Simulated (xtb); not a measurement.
C2H6N (SMILES C[N-]C), charge -1, singlet, geometry from GFN2-xTB, atoms displaced at random by about 0.06 Å a coordinate; GFN2-xTB (xtb).

Starting point, a job that works:

Here is a job for xtb.
```
$ xtb mol.xyz --gfn 2 --chrg -1 --uhf 0 --ohess --json

# file mol.xyz
9

C     -0.12588080    -0.11045711     1.11029575
N      0.11744062     0.59808406    -0.02472584
C      0.04421780    -0.04051243    -1.07553150
H      0.69964707    -1.01879824     1.18146535
H      0.18759278     0.39140707     2.01550883
H     -0.93326567    -0.89533345     1.16053746
H      0.88789889    -1.05102981    -1.30024706
H     -0.02927087     0.49168475    -2.09276673
H     -1.04863163    -0.77781065    -1.26556661
```

It converges to -10.36865 Eh.

Edit:
```diff
-$ xtb mol.xyz --gfn 2 --chrg -1 --uhf 0 --ohess --json
+$ xtb mol.xyz --gfn 2 --chrg -1 --uhf 0 --ohess --solvent --json
```

Problem. Predict the outcome of the edited job.

Solution. An option is misspelt. The program ignores the option; the run is otherwise unchanged.

Edit:
```diff
-$ xtb mol.xyz --gfn 2 --chrg -1 --uhf 0 --ohess --json
+$ xtb mol.xyz --gfn 3 --chrg -1 --uhf 0 --ohess --json
```

Problem. Predict the outcome of the edited job.

Solution. --gfn 3 names no method. The program accepts it and gives the same energy as the correct input, -10.36865 Eh, so here the slip does no harm.

Edit:
```diff
-$ xtb mol.xyz --gfn 2 --chrg -1 --uhf 0 --ohess --json
+$ xtb mol.xyz --gfn 2 --chrg -1 --uhf 0 --ohess --iterations 3 --json
```

Problem. Predict the outcome of the edited job.

Solution. --iterations 3 is too few SCF cycles. The run doesn't converge: `-1- scf: Self consistent charge iterator did not converge`.
